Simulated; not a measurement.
# Molecular dynamics of BF₂H₃O

The input (input.yaml):

```yaml
crystal:
  periodic: [false, false, false]
  atoms:
    - { symbol: B, position_ang: [0.098752, 0.218824, 0.030147] }
    - { symbol: F, position_ang: [-0.021211, -0.039139, 1.651682] }
    - { symbol: O, position_ang: [1.320692, -0.125449, -0.450902] }
    - { symbol: H, position_ang: [1.289394, -0.879785, -1.052671] }
    - { symbol: F, position_ang: [-1.045402, -0.197441, -0.525877] }
    - { symbol: H, position_ang: [0.064766, 1.543132, 0.326013] }
    - { symbol: H, position_ang: [0.011309, 1.053456, 1.250909] }
basis:
  gaussian: { orbitals: def2-SVP }
hamiltonian:
  xc: b3lyp
  dispersion: d4
md:
  timestep: 0.5
  n_steps: 200
  ensemble: nve
  temperature: 100.0
  initial_velocities: maxwell_boltzmann
  seed: 9160
```

Launched with:

```bash
$ dft run input.yaml --threads 1 --pin off --max-ram 2048MiB --backend cpu --events-out ev --progress --plain --runs-dir out
```

It starts at the highest image of a converged band. Of that band: Beside the main top the profile has a ripple of under 15 meV (maxima at images 1, 3), which may be a very shallow well or noise. Neighbouring images differ by up to 1.9 eV, so the band resolves the path poorly. A vibrational analysis at the climbing image gives one clearly imaginary mode, 1204i cm⁻¹: a first-order saddle point.

Output, in part (step lines, the closing report, with atoms numbered from 0):

```
md step     0: t =     0.00 fs  T =   100.0 K  F+E_penalty+E_count = -8201.78079484 eV  E_kin = 0.064630 eV  conserved = -8201.71616485 eV  (24 SCF iters)
md step     1: t =     0.50 fs  T =    98.5 K  F+E_penalty+E_count = -8201.77979446 eV  E_kin = 0.063650 eV  conserved = -8201.71614406 eV  (31 SCF iters)
md step     2: t =     1.00 fs  T =    94.3 K  F+E_penalty+E_count = -8201.77704711 eV  E_kin = 0.060961 eV  conserved = -8201.71608562 eV  (31 SCF iters)
md step     3: t =     1.50 fs  T =    88.9 K  F+E_penalty+E_count = -8201.77346007 eV  E_kin = 0.057442 eV  conserved = -8201.71601811 eV  (31 SCF iters)
md step     4: t =     2.00 fs  T =    83.7 K  F+E_penalty+E_count = -8201.77007436 eV  E_kin = 0.054097 eV  conserved = -8201.71597698 eV  (23 SCF iters)
md step     5: t =     2.50 fs  T =    79.8 K  F+E_penalty+E_count = -8201.76752504 eV  E_kin = 0.051543 eV  conserved = -8201.71598208 eV  (22 SCF iters)
md step     6: t =     3.00 fs  T =    76.9 K  F+E_penalty+E_count = -8201.76573980 eV  E_kin = 0.049715 eV  conserved = -8201.71602461 eV  (23 SCF iters)
md step     7: t =     3.50 fs  T =    74.3 K  F+E_penalty+E_count = -8201.76407032 eV  E_kin = 0.047996 eV  conserved = -8201.71607389 eV  (31 SCF iters)
[... lines left out ...]
Total energy: -8203.35304998 eV, -301.4676641544 hartree
Atom 0 at     0.083316    -0.327895     0.324330 Å, force     0.924063     2.070305    -3.551159 eV/Å
Atom 1 at    -0.043408    -0.621409     1.560551 Å, force     0.113852    -0.450068     1.671423 eV/Å
Atom 2 at     1.341374    -0.016950    -0.322171 Å, force    -2.514396    -1.961244     1.118449 eV/Å
Atom 3 at     1.379894    -0.709483    -1.020909 Å, force     0.329972     0.838420     0.068394 eV/Å
Atom 4 at    -1.060693    -0.164874    -0.400517 Å, force     1.146524    -0.497338     0.692827 eV/Å
Atom 5 at     0.152769     8.797012    -1.994802 Å, force     0.067356    -0.200066    -0.092980 eV/Å
Atom 6 at     0.376638     8.130898    -2.303278 Å, force    -0.067371     0.199992     0.093046 eV/Å
Dipole moment:     0.095770    -0.278331    -0.182609 e Å
```

The steps, from the saved trajectory:

```json
{"time (fs)": "0", "T (K)": "100", "potential energy less start (eV)": "0.000", "conserved less start (meV/atom)": "0.00"}
{"time (fs)": "3", "T (K)": "77", "potential energy less start (eV)": "0.015", "conserved less start (meV/atom)": "0.02"}
{"time (fs)": "6", "T (K)": "48", "potential energy less start (eV)": "0.034", "conserved less start (meV/atom)": "0.03"}
{"time (fs)": "9", "T (K)": "59", "potential energy less start (eV)": "0.027", "conserved less start (meV/atom)": "0.02"}
{"time (fs)": "12", "T (K)": "132", "potential energy less start (eV)": "-0.020", "conserved less start (meV/atom)": "0.04"}
{"time (fs)": "15", "T (K)": "342", "potential energy less start (eV)": "-0.156", "conserved less start (meV/atom)": "0.05"}
{"time (fs)": "18", "T (K)": "809", "potential energy less start (eV)": "-0.458", "conserved less start (meV/atom)": "0.06"}
{"time (fs)": "21", "T (K)": "1621", "potential energy less start (eV)": "-0.983", "conserved less start (meV/atom)": "-0.01"}
{"time (fs)": "24", "T (K)": "2452", "potential energy less start (eV)": "-1.521", "conserved less start (meV/atom)": "-0.12"}
{"time (fs)": "27", "T (K)": "2798", "potential energy less start (eV)": "-1.745", "conserved less start (meV/atom)": "-0.17"}
{"time (fs)": "30", "T (K)": "2653", "potential energy less start (eV)": "-1.650", "conserved less start (meV/atom)": "0.04"}
{"time (fs)": "33", "T (K)": "2858", "potential energy less start (eV)": "-1.783", "conserved less start (meV/atom)": "-0.09"}
{"time (fs)": "36", "T (K)": "2809", "potential energy less start (eV)": "-1.752", "conserved less start (meV/atom)": "-0.10"}
{"time (fs)": "39", "T (K)": "2402", "potential energy less start (eV)": "-1.488", "conserved less start (meV/atom)": "-0.01"}
{"time (fs)": "42", "T (K)": "2327", "potential energy less start (eV)": "-1.439", "conserved less start (meV/atom)": "0.00"}
{"time (fs)": "45", "T (K)": "2565", "potential energy less start (eV)": "-1.594", "conserved less start (meV/atom)": "-0.02"}
{"time (fs)": "48", "T (K)": "2720", "potential energy less start (eV)": "-1.694", "conserved less start (meV/atom)": "-0.05"}
{"time (fs)": "51", "T (K)": "2700", "potential energy less start (eV)": "-1.680", "conserved less start (meV/atom)": "-0.05"}
{"time (fs)": "54", "T (K)": "2663", "potential energy less start (eV)": "-1.657", "conserved less start (meV/atom)": "-0.06"}
{"time (fs)": "57", "T (K)": "2519", "potential energy less start (eV)": "-1.564", "conserved less start (meV/atom)": "-0.07"}
{"time (fs)": "60", "T (K)": "2204", "potential energy less start (eV)": "-1.360", "conserved less start (meV/atom)": "0.03"}
{"time (fs)": "63", "T (K)": "2124", "potential energy less start (eV)": "-1.308", "conserved less start (meV/atom)": "0.03"}
{"time (fs)": "66", "T (K)": "2271", "potential energy less start (eV)": "-1.404", "conserved less start (meV/atom)": "-0.05"}
{"time (fs)": "69", "T (K)": "2455", "potential energy less start (eV)": "-1.523", "conserved less start (meV/atom)": "-0.08"}
{"time (fs)": "72", "T (K)": "2478", "potential energy less start (eV)": "-1.537", "conserved less start (meV/atom)": "-0.03"}
{"time (fs)": "75", "T (K)": "2307", "potential energy less start (eV)": "-1.426", "conserved less start (meV/atom)": "0.05"}
{"time (fs)": "78", "T (K)": "2394", "potential energy less start (eV)": "-1.483", "conserved less start (meV/atom)": "-0.02"}
{"time (fs)": "81", "T (K)": "2539", "potential energy less start (eV)": "-1.577", "conserved less start (meV/atom)": "-0.10"}
{"time (fs)": "84", "T (K)": "2459", "potential energy less start (eV)": "-1.524", "conserved less start (meV/atom)": "-0.01"}
{"time (fs)": "87", "T (K)": "2403", "potential energy less start (eV)": "-1.489", "conserved less start (meV/atom)": "-0.03"}
{"time (fs)": "90", "T (K)": "2204", "potential energy less start (eV)": "-1.360", "conserved less start (meV/atom)": "-0.02"}
{"time (fs)": "93", "T (K)": "2055", "potential energy less start (eV)": "-1.263", "conserved less start (meV/atom)": "0.00"}
{"time (fs)": "96", "T (K)": "2144", "potential energy less start (eV)": "-1.321", "conserved less start (meV/atom)": "-0.02"}
{"time (fs)": "99", "T (K)": "2411", "potential energy less start (eV)": "-1.494", "conserved less start (meV/atom)": "-0.02"}
```

The run went to its last step. The conserved energy stayed within 0.19 meV per atom of its start (net change -0.054 meV per atom), so the integration is sound. The kinetic energy rose, since the run started high on the potential surface and went downhill. It ends in pieces (BF2HO + H2), so much of that is their flight and rotation, not heat. A run of 0.1 ps of so small a system gives no equilibrium averages. The orbitals stay closed-shell, which can raise the energy where a bond breaks towards radicals; this wasn't checked here.

Between its relaxed ends the band would form B1–H6, F2–H7 and break B1–F2, H6–H7. These pairs go: B1–H6 1.36 → 9.42 Å, F2–H7 1.16 → 9.58 Å, B1–F2 1.65 → 1.28 Å, H6–H7 1.05 → 0.77 Å. In the last frame they stand as before the step (other bonds may differ from the relaxed reactants and products). It ends as BF2HO + H2. Pairs count as bonded within 1.25 times the sum of covalent radii (0.12 Å more for H–H).

Last frame:

```xyz
7
Properties=species:S:1:pos:R:3
B 0.083 -0.328 0.324
F -0.043 -0.621 1.561
O 1.341 -0.017 -0.322
H 1.380 -0.710 -1.021
F -1.061 -0.165 -0.401
H 0.153 8.797 -1.995
H 0.377 8.131 -2.303
```

Time of the run: 8 min on 1 thread of Intel(R) Xeon(R) Platinum 8175M CPU @ 2.50GHz (Skylake/Cascade Lake) (shared host), peak memory 0.14 GiB.
